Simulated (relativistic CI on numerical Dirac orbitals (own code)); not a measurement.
Method of calculation: Dirac-Coulomb-Breit CI, KLI orbitals optimised for each configuration, a model potential for QED, unscaled Slater integrals (own radial code, finite nucleus).

Configurations in the expansion (outside the closed core [Ne]): 3s2 3p6 3d7, 3s2 3p5 3d8, 3s2 3p4 3d9, 3s 3p6 3d8, 3p6 3d9, 3s 3p5 3d9, 3s2 3p6 3d6 4s, 3s2 3p6 3d6 4p, 3s2 3p4 3d8 4s, 3s2 3p6 3d6 4d, 3s2 3p5 3d7 4s, 3s2 3p4 3d8 4p, 3s2 3p6 3d6 4f, 3s2 3p4 3d8 4d, 3s2 3p5 3d7 4p, 3s 3p5 3d8 4s, 3s2 3p6 3d5 4s2, 3s2 3p5 3d7 4d, 3s 3p5 3d8 4p, 3s2 3p6 3d5 4s 4p, 3s2 3p5 3d7 4f, 3s 3p6 3d7 4s, 3s 3p5 3d8 4d, 3s2 3p6 3d6 5s, 3s2 3p6 3d5 4s 4d, 3s2 3p5 3d6 4s2, 3p6 3d8 4s, 3s2 3p6 3d6 5p, 3s 3p6 3d7 4p, 3s2 3p6 3d6 5d, 3p6 3d8 4p, 3s2 3p6 3d6 5f, 3s 3p6 3d6 4s2, 3s2 3p5 3d7 5s. Levels of other configurations are missing.

At this charge energies of transitions that change n are usually good to better than 1 %, and those within a shell (Δn = 0) to a few per cent.

Outline of the computed level scheme of Cm LXXII. Lowest level of each configuration: 3s2 3p6 3d7 4F_9/2 at 0.00 eV; 3s2 3p5 3d8 4G°_11/2 at 722.78 eV.

Some strong electric-dipole decays among the lowest 45 levels: 3s2 3p5 3d8 2F°_7/2 → 3s2 3p6 3d7 4F_9/2 (6.0e+12 s⁻¹); 3s2 3p5 3d8 2G°_7/2 → 3s2 3p6 3d7 4F_9/2 (4.9e+12 s⁻¹); 3s2 3p5 3d8 4S°_3/2 → 3s2 3p6 3d7 4P_5/2 (4.8e+12 s⁻¹); 3s2 3p5 3d8 2G°_9/2 → 3s2 3p6 3d7 2H_11/2 (4.7e+12 s⁻¹); 3s2 3p5 3d8 2P°_3/2 → 3s2 3p6 3d7 2D_5/2 (4.4e+12 s⁻¹); 3s2 3p5 3d8 2P°_1/2 → 3s2 3p6 3d7 2P_3/2 (3.7e+12 s⁻¹); 3s2 3p5 3d8 2G°_7/2 → 3s2 3p6 3d7 2H_9/2 (3.2e+12 s⁻¹); 3s2 3p5 3d8 2D°_5/2 → 3s2 3p6 3d7 2D_5/2 (3.0e+12 s⁻¹).

LS names give the leading component of a level, which can be under half, so a name can repeat, a term be missing and a line seem to break the LS rules.

The calculation behind this took 19 s (wall time) on one thread (processor not recorded).
